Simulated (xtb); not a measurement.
xtb input (GFN1-xTB):

```bash
xtb mol.xyz --gfn 1 --sp --chrg -1 --uhf 1
```
mol.xyz:
```
2

Tl    -0.00000000    -0.00000000    -0.47480352
Cl     0.00000000     0.00000000     2.26229912
```

Output:

```
-----------------------------------------------------------
     |                   =====================                   |
     |                           x T B                           |
     |                   =====================                   |
     |                         S. Grimme                         |
     |          Mulliken Center for Theoretical Chemistry        |
     |                    University of Bonn                     |
      -----------------------------------------------------------

   xtb is free software: you can redistribute it and/or modify it under
   the terms of the GNU Lesser General Public License as published by
   the Free Software Foundation, either version 3 of the License, or
   (at your option) any later version.

   xtb is distributed in the hope that it will be useful,
   but WITHOUT ANY WARRANTY; without even the implied warranty of
   MERCHANTABILITY or FITNESS FOR A PARTICULAR PURPOSE.  See the
   GNU Lesser General Public License for more details.

   Cite this work as:
   * C. Bannwarth, E. Caldeweyher, S. Ehlert, A. Hansen, P. Pracht,
     J. Seibert, S. Spicher, S. Grimme, WIREs Comput. Mol. Sci., 2020, 11,
     e01493. DOI: 10.1002/wcms.1493

   for GFN2-xTB:
   * C. Bannwarth, S. Ehlert and S. Grimme., J. Chem. Theory Comput., 2019,
     15, 1652-1671. DOI: 10.1021/acs.jctc.8b01176
   for GFN1-xTB:
   * S. Grimme, C. Bannwarth, P. Shushkov, J. Chem. Theory Comput., 2017,
     13, 1989-2009. DOI: 10.1021/acs.jctc.7b00118
   for GFN0-xTB:
   * P. Pracht, E. Caldeweyher, S. Ehlert, S. Grimme, ChemRxiv, 2019, preprint.
     DOI: 10.26434/chemrxiv.8326202.v1
   for GFN-FF:
   * S. Spicher and S. Grimme, Angew. Chem. Int. Ed., 2020, 59, 15665-15673.
     DOI: 10.1002/anie.202004239

   for ALPB and GBSA implicit solvation:
   * S. Ehlert, M. Stahn, S. Spicher, S. Grimme, J. Chem. Theory Comput.,
     2021, 17, 4250-4261. DOI: 10.1021/acs.jctc.1c00471

   for ddCOSMO and CPCM-X implicit solvation:
   * M. Stahn, S. Ehlert, S. Grimme, J. Phys. Chem. A,
     2023, XX, XXXX-XXXX. DOI: 10.1021/acs.jpca.3c04382

   for DFT-D4:
   * E. Caldeweyher, C. Bannwarth and S. Grimme, J. Chem. Phys., 2017,
     147, 034112. DOI: 10.1063/1.4993215
   * E. Caldeweyher, S. Ehlert, A. Hansen, H. Neugebauer, S. Spicher,
     C. Bannwarth and S. Grimme, J. Chem. Phys., 2019, 150, 154122.
     DOI: 10.1063/1.5090222
   * E. Caldeweyher, J.-M. Mewes, S. Ehlert and S. Grimme, Phys. Chem. Chem. Phys.
     2020, 22, 8499-8512. DOI: 10.1039/D0CP00502A

   for sTDA-xTB:
   * S. Grimme and C. Bannwarth, J. Chem. Phys., 2016, 145, 054103.
     DOI: 10.1063/1.4959605

   in the mass-spec context:
   * V. Asgeirsson, C. Bauer and S. Grimme, Chem. Sci., 2017, 8, 4879.
     DOI: 10.1039/c7sc00601b
   * J. Koopman and S. Grimme, ACS Omega 2019, 4, 12, 15120-15133.
     DOI: 10.1021/acsomega.9b02011

   for metadynamics refer to:
   * S. Grimme, J. Chem. Theory Comput., 2019, 155, 2847-2862
     DOI: 10.1021/acs.jctc.9b00143

   for SPH calculations refer to:
   * S. Spicher and S. Grimme, J. Chem. Theory Comput., 2021, 17, 1701-1714
     DOI: 10.1021/acs.jctc.0c01306

   for ONIOM refer to:
   * C. Plett, A. Katbashev, S. Ehlert, S. Grimme, M. Bursch,
     Phys. Chem. Chem. Phys., 2023, 25, 17860-17868. DOI: 10.1039/D3CP02178E

   for DIPRO refer to:
   * J. Kohn, N. Gildemeister, S. Grimme, D. Fazzi, A. Hansen,
     J. Chem. Phys., 2023, just accepted.

   for PTB refer to:
   * S. Grimme, M. Mueller, A. Hansen, J. Chem. Phys., 2023, 158, 124111.
     DOI: 10.1063/5.0137838

   with help from (in alphabetical order)
   P. Atkinson, C. Bannwarth, F. Bohle, G. Brandenburg, E. Caldeweyher
   M. Checinski, S. Dohm, S. Ehlert, S. Ehrlich, I. Gerasimov, C. Hölzer
   A. Katbashev, J. Kohn, J. Koopman, C. Lavigne, S. Lehtola, F. März, M. Müller,
   F. Musil, H. Neugebauer, J. Pisarek, C. Plett, P. Pracht, F. Pultar,
   J. Seibert, P. Shushkov, S. Spicher, M. Stahn, M. Steiner, T. Strunk,
   J. Stückrath, T. Rose, and J. Unsleber

   ID    Z sym.   atoms
    1   81 Tl     1
    2   17 Cl     2

           -------------------------------------------------
          |                Calculation Setup                |
           -------------------------------------------------

           -------------------------------------------------
          |                 G F N 1 - x T B                 |
           -------------------------------------------------

        Reference                      10.1021/acs.jctc.7b00118
      * Hamiltonian:
        H0-scaling (s, p, d)           1.850000    2.250000    2.000000
        zeta-weighting                 0.000000
      * Dispersion:
        s8                             2.400000
        a1                             0.630000
        a2                             5.000000
        s9                             0.000000
      * Repulsion:
        kExp                           1.500000
        rExp                           1.000000
      * Coulomb:
        alpha                          2.000000
        third order                    atomic
        anisotropic                    false
      * Halogen bond correction:
        rad-scale                      1.300000
        damping                        0.440000

          ...................................................
          :                      SETUP                      :
          :.................................................:
          :  # basis functions                  14          :
          :  # atomic orbitals                  13          :
          :  # shells                            5          :
          :  # electrons                        11          :
          :  # halogen bonds                     0          :
          :  max. iterations                   250          :
          :  Hamiltonian                  GFN1-xTB          :
          :  restarted?                      false          :
          :  GBSA solvation                  false          :
          :  PC potential                    false          :
          :  electronic temp.          300.0000000     K    :
          :  accuracy                    1.0000000          :
          :  -> integral cutoff          0.2500000E+02      :
          :  -> integral neglect         0.1000000E-07      :
          :  -> SCF convergence          0.1000000E-05 Eh   :
          :  -> wf. convergence          0.2000000E-04 e    :
          :  Broyden damping             0.4000000          :
          :  net charge                         -1          :
          :  unpaired electrons                  1          :
          ...................................................

 iter      E             dE          RMSdq      gap      omega  full diag
   1     -5.6511483 -0.565115E+01  0.392E+00    0.00       0.0  T
   2     -5.6532990 -0.215066E-02  0.222E+00    0.00       1.0  T
   3     -5.6539088 -0.609876E-03  0.220E-01    0.00       1.0  T
   4     -5.6539104 -0.160575E-05  0.885E-02    0.00       1.0  T
   5     -5.6539110 -0.540946E-06  0.129E-02    0.00       5.5  T
   6     -5.6539110 -0.351145E-07  0.515E-03    0.00      13.7  T
   7     -5.6539110 -0.433975E-08  0.656E-05    0.00    1077.6  T
   8     -5.6539110 -0.563993E-12  0.945E-06    0.00    7480.9  T

   *** convergence criteria satisfied after 8 iterations ***

         #    Occupation            Energy/Eh            Energy/eV
      -------------------------------------------------------------
         1        2.0000           -0.6589836             -17.9319
         2        2.0000           -0.3334005              -9.0723
         3        2.0000           -0.2874950              -7.8231
         4        2.0000           -0.2874950              -7.8231
         5        2.0000           -0.2514055              -6.8411
         6        0.5000           -0.0602609              -1.6398 (HOMO)
         7        0.5000           -0.0602609              -1.6398 (LUMO)
         8                          0.0616712               1.6782
         9                          0.2038010               5.5457
        10                          0.2038010               5.5457
        11                          0.2077456               5.6530
       ...                                ...                  ...
        13                          0.2211961               6.0191
      -------------------------------------------------------------
                  HL-Gap            0.0000000 Eh            0.0000 eV
             Fermi-level           -0.1080470 Eh           -2.9401 eV

 SCC (total)                   0 d,  0 h,  0 min,  0.003 sec
 SCC setup                      ...        0 min,  0.000 sec (  4.299%)
 Dispersion                     ...        0 min,  0.000 sec (  1.967%)
 classical contributions        ...        0 min,  0.000 sec (  0.868%)
 integral evaluation            ...        0 min,  0.001 sec ( 24.477%)
 iterations                     ...        0 min,  0.001 sec ( 43.071%)
 molecular gradient             ...        0 min,  0.000 sec ( 17.997%)
 printout                       ...        0 min,  0.000 sec (  6.797%)

         :::::::::::::::::::::::::::::::::::::::::::::::::::::
         ::                     SUMMARY                     ::
         :::::::::::::::::::::::::::::::::::::::::::::::::::::
         :: total energy              -5.654042917785 Eh    ::
         :: gradient norm              0.025164944263 Eh/a0 ::
         :: HOMO-LUMO gap              0.000000000000 eV    ::
         ::.................................................::
         :: SCC energy                -5.653911022522 Eh    ::
         :: -> electrostatic           0.089080499695 Eh    ::
         :: repulsion energy           0.000277544438 Eh    ::
         :: dispersion energy         -0.000409439701 Eh    ::
         :: halogen bond corr.         0.000000000000 Eh    ::
         :: add. restraining           0.000000000000 Eh    ::
         :: total charge              -1.000000000000 e     ::
         :::::::::::::::::::::::::::::::::::::::::::::::::::::

           -------------------------------------------------
          |                Property Printout                |
           -------------------------------------------------

    * Orbital Energies and Occupations

         #    Occupation            Energy/Eh            Energy/eV
      -------------------------------------------------------------
         1        2.0000           -0.6589836             -17.9319
         2        2.0000           -0.3334005              -9.0723
         3        2.0000           -0.2874950              -7.8231
         4        2.0000           -0.2874950              -7.8231
         5        2.0000           -0.2514055              -6.8411
         6        0.5000           -0.0602609              -1.6398 (HOMO)
         7        0.5000           -0.0602609              -1.6398 (LUMO)
         8                          0.0616712               1.6782
         9                          0.2038010               5.5457
        10                          0.2038010               5.5457
        11                          0.2077456               5.6530
        12                          0.2077456               5.6530
        13                          0.2211961               6.0191
      -------------------------------------------------------------
                  HL-Gap            0.0000000 Eh            0.0000 eV
             Fermi-level           -0.1080470 Eh           -2.9401 eV

  Mulliken/CM5 charges         n(s)   n(p)   n(d)
     1Tl   -0.27687 -0.26781   1.972  1.305  0.000
     2Cl   -0.72313 -0.73219   1.960  5.759  0.004

Wiberg/Mayer (AO) data.
largest (>0.10) Wiberg bond orders for each atom

 ---------------------------------------------------------------------------
Note: The following floating-point exceptions are signalling: IEEE_DENORMAL
normal termination of xtb
     #   Z sym  total        # sym  WBO       # sym  WBO       # sym  WBO
 ---------------------------------------------------------------------------
     1  81 Tl   0.498 --     2 Cl   0.498
     2  17 Cl   0.498 --     1 Tl   0.498
 ---------------------------------------------------------------------------

Topologies differ in total number of bonds
Writing topology from bond orders to xtbtopo.mol

 dipole moment from electron density (au)
     X       Y       Z
  -0.0000   0.0000  -2.8193  total (Debye):    7.166

           -------------------------------------------------
          | TOTAL ENERGY               -5.654042917785 Eh   |
          | GRADIENT NORM               0.025164944263 Eh/α |
          | HOMO-LUMO GAP               0.000000000000 eV   |
           -------------------------------------------------

------------------------------------------------------------------------
------------------------------------------------------------------------
 total:
 SCF:
```
